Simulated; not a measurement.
OY, charge +1, triplet, at a GFN2-xTB geometry of the parent state (such geometries of metal compounds can be far from the true shape) (a state made from the parent by changing its charge; the spin is typed, not shown lowest) (core potentials on Y); HF/def2-SV(P).

The input:
Input:
```yaml
crystal:
  periodic: [false, false, false]
  atoms:
    - {symbol: Y, position_ang: [-0.00000000, -0.00000000, -0.32092405]}
    - {symbol: O, position_ang: [0.00000000, 0.00000000, 1.56450476]}
basis:
  gaussian:
    orbitals: def2-SV_P_.json
hamiltonian:
  xc: hf
total_charge: 1
magnetization: {spin_polarized: false, initial_magnetization: 2}
```
The basis file holds def2-SV(P) in the JSON format of the Basis Set Exchange.

The log (banner, timings and long lists left out):

```
Functional definition: HF
440 factors; integrals over basis functions are off by at most 3.7e-4 eV
mean field evaluation 1: about -3049.0459 eV, gradient 5.9e1 eV
mean field evaluation 2: about -3049.1212 eV, gradient 5.8e1 eV
mean field evaluation 4: about -3058.0578 eV, gradient 7.9e0 eV
mean field evaluation 8: about -3058.4990 eV, gradient 1.8e0 eV
mean field evaluation 16: about -3058.5207 eV, gradient 5.3e-1 eV
mean field evaluation 32: about -3058.6024 eV, gradient 2.5e-5 eV
mean field evaluation 64: about -3058.5549 eV, gradient 7.4e-1 eV
mean field evaluation 96: about -3058.1144 eV, gradient 1.2e0 eV
mean field evaluation 128: about -3058.4787 eV, gradient 2.1e-1 eV
mean field evaluation 160: about -3058.5091 eV, gradient 5.6e-1 eV
mean field evaluation 192: about -3058.3633 eV, gradient 1.4e0 eV
mean field evaluation 224: about -3058.0818 eV, gradient 9.4e-1 eV
mean field evaluation 256: about -3058.0472 eV, gradient 2.2e0 eV
mean field evaluation 288: about -3052.4147 eV, gradient 1.8e1 eV
mean field evaluation 320: about -3057.9872 eV, gradient 3.8e0 eV
mean field evaluation 352: about -3041.5872 eV, gradient 6.8e1 eV
mean field evaluation 384: about -3049.0459 eV, gradient 5.9e1 eV
mean field -3058.60238955 eV, -112.4015646208 hartree, gradient 4.8e-6 eV, S^2 2.000000; 10 other end points of the search recorded, 0 dependent functions left out
reference -3058.60238955 eV, -112.4015646208 hartree; 10, 8 occupied and 28, 30 virtual orbitals, 440 factors
Total energy: -3058.60238955 eV, -112.4015646208 hartree
```
